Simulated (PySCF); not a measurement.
Isomers of C5H10N2SSi.

All values: PBE0/pcSseg-1 (PySCF) at GFN2-xTB geometries, gas phase, one conformer each.

Question: Rank by the lowest Hirshfeld charge on any atom, highest value first.
A. `[CH3:1][S:2][C@@H:3]1[CH2:4][CH2:5][Si@@:6]1([NH2:7])[C:8]#[N:9]` with C1–S2–C3–C4 -75°, C5–Si6–N7–H 171° and -50°
B. `[N:1]#[C:2][CH2:3][C:4]1([NH:5][SiH2:6][SH:7])[CH2:8][CH2:9]1` with C2–C3–C4–N5 62°, C3–C4–N5–Si6 140°, C4–N5–Si6–S7 -179°, N5–Si6–S7–H 52°
C. `C[Si](C)(C)c1nncs1`
D. `[CH3:1][CH2:2][c:3]1[cH:4][c:5]([S:6][SiH3:7])[n:8][nH:9]1` with C1–C2–C3–C4 -89°, C4–C5–S6–Si7 -178°

Answer: D (-0.128 e), C (-0.217 e), B (-0.238 e), A (-0.300 e).

Question: Rank by the lowest IAO charge on any atom, highest value first.
A. `C[Si](C)(C)c1cnns1`
B. `[H]/[N:5]=[C:4](\[CH2:3][C:2]#[N:1])[CH2:6][CH2:7][S:8][SiH3:9]` with C2–C3–C4–N5 117°, C3–C4–C6–C7 -102°, C4–C6–C7–S8 65°, C6–C7–S8–Si9 -175°
C. `[CH3:1][CH2:2][c:3]1[cH:4][c:5]([S:6][SiH3:7])[n:8][nH:9]1` with C1–C2–C3–C4 -89°, C4–C5–S6–Si7 -178°
D. `[N:1]#[C:2][CH2:3][C:4]1([NH:5][SiH2:6][SH:7])[CH2:8][CH2:9]1` with C2–C3–C4–N5 62°, C3–C4–N5–Si6 140°, C4–N5–Si6–S7 -179°, N5–Si6–S7–H 52°
E. `[CH3:1][S:2][C@@H:3]1[CH2:4][CH2:5][Si@@:6]1([NH2:7])[C:8]#[N:9]` with C1–S2–C3–C4 -75°, C5–Si6–N7–H 171° and -50°

Answer: C (-0.413 e), B (-0.435 e), D (-0.683 e), A (-0.722 e), E (-0.819 e).

Question: Rank by the highest IAO charge on any atom, lowest value first.
A. `[H]/[N:5]=[C:4](\[CH2:3][C:2]#[N:1])[CH2:6][CH2:7][S:8][SiH3:9]` with C2–C3–C4–N5 117°, C3–C4–C6–C7 -102°, C4–C6–C7–S8 65°, C6–C7–S8–Si9 -175°
B. `[N:1]#[C:2][CH2:3][C:4]1([NH:5][SiH2:6][SH:7])[CH2:8][CH2:9]1` with C2–C3–C4–N5 62°, C3–C4–N5–Si6 140°, C4–N5–Si6–S7 -179°, N5–Si6–S7–H 52°
C. `C[Si](C)(C)c1nncs1`
D. `[CH3:1][S:2][C@@H:3]1[CH2:4][CH2:5][Si@@:6]1([NH2:7])[C:8]#[N:9]` with C1–S2–C3–C4 -75°, C5–Si6–N7–H 171° and -50°

Answer: A (+0.557 e), B (+0.823 e), C (+1.079 e), D (+1.149 e).

All values together:

| SMILES | μ (D) | HOMO (eV) | LUMO (eV) | lowest IAO charge (e) | highest IAO charge (e) | lowest Hirshfeld charge (e) | highest Hirshfeld charge (e) |
| --- | --- | --- | --- | --- | --- | --- | --- |
| CS[C@@H]1CC[Si@@]1(N)C#N | 3.75 | -6.48 | -0.53 | -0.819 (N) | +1.149 (Si) | -0.300 (N) | +0.455 (Si) |
| CCc1cc(S[SiH3])n[nH]1 | 4.30 | -6.24 | 0.30 | -0.413 (C) | +0.565 (Si) | -0.128 (N) | +0.271 (Si) |
| C[Si](C)(C)c1nncs1 | 3.12 | -7.49 | -1.26 | -0.722 (C) | +1.079 (Si) | -0.217 (C) | +0.410 (Si) |
| [H]/N=C(\CC#N)CCS[SiH3] | 4.06 | -7.18 | -0.68 | -0.435 (N) | +0.557 (Si) | -0.225 (N) | +0.304 (Si) |
| N#CCC1(N[SiH2]S)CC1 | 4.31 | -7.24 | 0.17 | -0.683 (N) | +0.823 (Si) | -0.238 (N) | +0.342 (Si) |
| C[Si](C)(C)c1cnns1 | 4.51 | -7.39 | -1.58 | -0.722 (C) | +1.076 (Si) | -0.217 (C) | +0.406 (Si) |

Conformers: `[CH3:1][S:2][C@@H:3]1[CH2:4][CH2:5][Si@@:6]1([NH2:7])[C:8]#[N:9]` with C1–S2–C3–C4 -75°, C5–Si6–N7–H 171° and -50°; `[CH3:1][CH2:2][c:3]1[cH:4][c:5]([S:6][SiH3:7])[n:8][nH:9]1` with C1–C2–C3–C4 -89°, C4–C5–S6–Si7 -178°; `[H]/[N:5]=[C:4](\[CH2:3][C:2]#[N:1])[CH2:6][CH2:7][S:8][SiH3:9]` with C2–C3–C4–N5 117°, C3–C4–C6–C7 -102°, C4–C6–C7–S8 65°, C6–C7–S8–Si9 -175°; `[N:1]#[C:2][CH2:3][C:4]1([NH:5][SiH2:6][SH:7])[CH2:8][CH2:9]1` with C2–C3–C4–N5 62°, C3–C4–N5–Si6 140°, C4–N5–Si6–S7 -179°, N5–Si6–S7–H 52°.

Timing: 6 timed runs behind this (PBE0/pcSseg-1 NMR shielding; inputs of 19 atoms) took 37 s to 1.8 min of wall time each (median 58 s), on one thread of various Arm Neoverse and Intel Xeon processors (where recorded). Some hosts were shared, so the times are rough.
